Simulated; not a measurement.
Reaction (substitution at a C–C bond): `C#CC#[C][AlH2]` + H–F → `FC#[C][AlH2]` + acetylene

Computed with an electronic-structure code on PBE0-D4/def2-TZVP structures; ΔE is electronic, products minus reactants. CBS: MP2 limit from def2 TZ/QZ plus the TZ coupled-cluster correction, frozen cores. This one scheme is used for every species. DFT in def2-TZVPP. B3LYP here is the variant with VWN-RPA as its local correlation; programs differ in this. HSE06 is defined as in plane-wave codes.

| level | ΔE (kcal/mol) | difference from CCSD(T)/CBS |
| --- | --- | --- |
| LDA (SPW92) | 34.5 | 0.0 |
| PBE-D4 | 34.9 | 0.4 |
| revPBE-D4 | 35.4 | 0.9 |
| BLYP-D4 | 34.9 | 0.4 |
| r2SCAN-D4 | 34.9 | 0.4 |
| B97M-V | 34.5 | 0.0 |
| PBE0-D4 | 34.2 | -0.3 |
| B3LYP-D4 | 34.3 | -0.2 |
| r2SCANh-D4 | 34.6 | 0.1 |
| r2SCAN0-D4 | 34.2 | -0.3 |
| HSE06-D4 | 34.5 | 0.0 |
| BHLYP-D4 | 33.0 | -1.5 |
| CAM-B3LYP-D4 | 31.1 | -3.4 |
| ωB97X-V | 29.1 | -5.4 |
| B2PLYP | 34.3 | -0.2 |
| PBE | 34.2 | -0.3 |
| revPBE | 33.8 | -0.7 |
| BLYP | 33.5 | -1.0 |
| r2SCAN | 34.7 | 0.2 |
| PBE0 | 33.6 | -0.9 |
| B3LYP | 33.1 | -1.4 |
| r2SCANh | 34.4 | -0.1 |
| HSE06 | 33.9 | -0.6 |
| BHLYP | 32.0 | -2.5 |
| CAM-B3LYP | 30.5 | -4.0 |
| RPA@PBE/def2-TZVPP | 30.5 | -4.0 |
| HF/def2-SVP | 26.9 | -7.6 |
| MP2/def2-SVP | 33.1 | -1.4 |
| CCSD/def2-SVP | 28.7 | -5.8 |
| CCSD(T)/def2-SVP | 29.6 | -4.9 |
| HF/def2-TZVPP | 28.4 | -6.1 |
| SCS-MP2/def2-TZVPP | 34.8 | 0.3 |
| CCSD/def2-TZVPP | 32.0 | -2.5 |
| CCSD(T)/def2-TZVPP | 33.2 | -1.3 |
| HF/def2-QZVPP | 28.4 | -6.1 |
| MP2/def2-QZVPP | 38.3 | 3.8 |
| SCS-MP2/def2-QZVPP | 35.5 | 1.0 |
| HF/CBS(def2) | 28.4 | -6.1 |
| MP2/CBS(def2) | 38.8 | 4.3 |
| CCSD/CBS(def2) | 33.2 | -1.3 |
| CCSD(T)/CBS | 34.5 | 0 |

Largest T1 diagnostic among the species: 0.014.

From r2SCAN to r2SCAN0 (25 % exact exchange), in def2-TZVPP and without D4, ΔE moves by −0.8 kcal/mol. Leaving LDA and LC-ωPBE aside and taking each functional with its dispersion term where it has one, the values spread over 6.3 kcal/mol, from ωB97X-V to revPBE-D4. At CCSD(T), def2-SVP lies −4.9 kcal/mol from the extrapolated value and def2-TZVPP −1.3 kcal/mol.

CCSD(T)/CBS has its own doubt, a few kJ/mol and more with outer-core shells, so smaller differences from it don't rank the levels.

Wall-clock times of runs on species here (2 to 8 atoms): CCSD(T)/def2-SVP single point (4 runs), 0.15 to 5.5 s each; PBE0-D4/def2-TZVPP single point (4 runs), 0.15 to 4.7 s each; B3LYP-D4/def2-TZVPP single point (4 runs), 0.25 to 8 s each; B97M-V/def2-TZVPP single point (4 runs), 0.45 to 18 s each; CCSD(T)/def2-QZVPP single point (2 runs), 0.75 to 10 s each; PBE0-D4/def2-TZVP vibrational analysis (4 runs), 1.2 s to 3.7 min each. They ran on 2 threads of Arm Neoverse N1 or Arm Neoverse V1 (where recorded). Some hosts were shared, so the times are rough. The program was a development build.
